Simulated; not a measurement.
Consider the isomerisation: `C/C=C/C(=O)OC` → `CC(=O)CC(C)=O`.

Calculated with an electronic-structure code (gas phase, PBE0-D4/def2-TZVP geometries, no zero-point term in ΔE). CCSD(T)/CBS adds triple-zeta CCSD(T) − MP2 to the extrapolated MP2 energy (def2 sets, frozen cores). Functionals use def2-TZVPP. Each species was taken in one conformer, which may not be the lowest.

| level | ΔE (kJ/mol) |
| --- | --- |
| r2SCAN0-D4 | -18.8 |
| BHLYP-D4 | -16.3 |
| BLYP | -14.0 |
| CAM-B3LYP | -14.4 |
| MP2/def2-SVP | -28.5 |
| CCSD(T)/def2-TZVPP | -21.6 |
| MP2/def2-QZVPP | -23.9 |
| SCS-MP2/def2-QZVPP | -23.7 |

(1) What does CCSD(T)/CBS give? (An estimate is asked.)

Largest T1 diagnostic among the species: 0.015.

Answers

(1) The program gave: -21.2 kJ/mol. The listed levels differ from it by 2.4, 4.9, 7.2, 6.8, -7.3, -0.4, -2.7, -2.5 kJ/mol.

In def2-TZVPP, CCSD(T) changes the Hartree–Fock value by −6.4 kJ/mol (the triples alone add +0.6 kJ/mol) and MP2 changes it by −8.8 kJ/mol. At CCSD(T), def2-SVP lies −3.3 kJ/mol from the extrapolated value and def2-TZVPP −0.3 kJ/mol.

CCSD(T)/CBS has its own doubt, a few kJ/mol and more with outer-core shells, so smaller differences from it don't rank the levels.

Wall-clock times of runs on species here: CCSD(T)/def2-TZVPP single point (2 runs), 18 s to 9.1 min each. They ran on 2 to 8 threads of AMD EPYC 7R13 or Arm Neoverse V1, plus one NVIDIA H100 GPU for one of the runs. Shared hosts and GPUs; development build.
